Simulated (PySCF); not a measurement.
## From a computed spectrum to the compound

A species of 7 atoms with charge 1 has these harmonic modes (PBE0, small Gaussian bases with core potentials, PySCF 2.14.0):

```
cm⁻¹  km/mol  symmetry
  26     0.2        a1
  99     5.9        b2
 103     0.0        a2
 120    38.0        b1
 164    17.1        a1
 321    28.1        a1
 323   200.1        b2
 525    16.9        b2
 529    15.0        a1
 531     0.0        a2
 535    26.4        b1
1040   131.2        b2
1047    13.8        a1
2002  3408.1        b2
2052  1003.5        a1
```

Q: Which species is it, and in which structure?

A: [Eu(NCS)2]+ (singlet in the valence; each metal's 4f electrons, 6 of them, lie in its core potential, out of spins and levels):
```xyz
7

Eu    0.0000    0.0000   -1.0352
N     1.7244    0.0000    0.1786
C     2.6321    0.0000    0.9951
S     3.7977    0.0000    2.0240
N    -1.7244    0.0000    0.1786
C    -2.6321    0.0000    0.9951
S    -3.7977    0.0000    2.0240
```
Ideal gas at 298.15 K and 1 bar: S = 422.2 J/(mol K), Cp = 110.2 J/(mol K), H − H(0 K) = 23.9 kJ/mol (rigid rotor, harmonic modes, spin degeneracy alone, that of the 4f electrons in the core included; the modes under 60 cm⁻¹ make these uncertain). An lcecp potential fixes the number of 4f electrons, so in runs with it no electron can move into or out of that shell.
 Other answers can fit too; this one was computed.

The PySCF run behind this (7 atoms in its input) took 1.8 min (wall time) on 2 threads of Arm Neoverse V1. The host was shared, so the time is rough.
